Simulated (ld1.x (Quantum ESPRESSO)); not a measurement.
# Transferability test, ultrasoft potential for uranium

- Element: uranium (U)
- Generator: ld1.x (Quantum ESPRESSO) 7.5
- Type: ultrasoft
- Functional: LDA (PZ)
- Relativity: scalar-relativistic
- Frozen core: [Xe] 4f14 5d10
- Valence charge: 14
- Reference configuration: 5f3 6s2 6p6 6d0 7s0 7p0 (charge +3)
- Partial waves: 6s (bound): rcut 2.10, rcutus 2.55 bohr; 7s (bound, empty): rcut 2.10, rcutus 2.55 bohr; 6p (bound): rcut 2.30, rcutus 2.55 bohr; 7p (bound, empty): rcut 2.30, rcutus 2.55 bohr; 6d (bound, empty): rcut 2.05, rcutus 2.55 bohr; 6d channel at 1.1 Ry: rcut 2.05, rcutus 2.55 bohr; 5f (bound): rcut 1.70, rcutus 2.05 bohr; 5f channel at 1.9 Ry: rcut 1.70, rcutus 2.05 bohr
- Local potential: all-electron potential smoothed inside 2.00 bohr (lloc = -1)
- Core correction: a·sin(br)/r model core, default radius (core density twice the valence density)
- Augmentation charge: PSQ, radius 1.30 bohr

Energies are relative to the spin-unpolarised reference configuration 5f3 6s2 6p6 6d0 7s0 7p0; without spin polarisation the order of configurations can differ from experiment. Not all tests gave a result: test run stopped at test 8 of 9 (negative rho).

```
  valence configuration  charge  ΔE all-electron (eV)  error AE − PS (meV)
5f3 6s2 6p6 6d1 7s2 7p0       0               -37.639                  +13
5f3 6s2 6p6 6d1 7s1 7p0      +1               -30.708                 +9.2
5f3 6s2 6p6 6d1 7s0 7p0      +2               -18.362                 +3.4
5f4 6s2 6p6 6d0 7s1 7p0      +1               -31.295                  -61
5f2 6s2 6p6 6d2 7s1 7p0      +1               -28.094                 -9.9
5f4 6s2 6p6 6d0 7s2 7p0       0               -37.731                  -49
5f3 6s2 6p5 6d1 7s2 7p0      +1                -9.879                  -26
```

Levels in the configuration 5f3 6s2 6p5 6d1 7s2 7p0:

```
level  all-electron (eV)  pseudo (eV)
   5f            -12.996      -12.981
   6s            -57.705      -57.718
   6p            -32.489      -32.507
   6d             -9.871       -9.875
   7s            -10.686      -10.686
```

The calculation behind this needed 2.5 s (wall time) on one thread (processor not recorded).
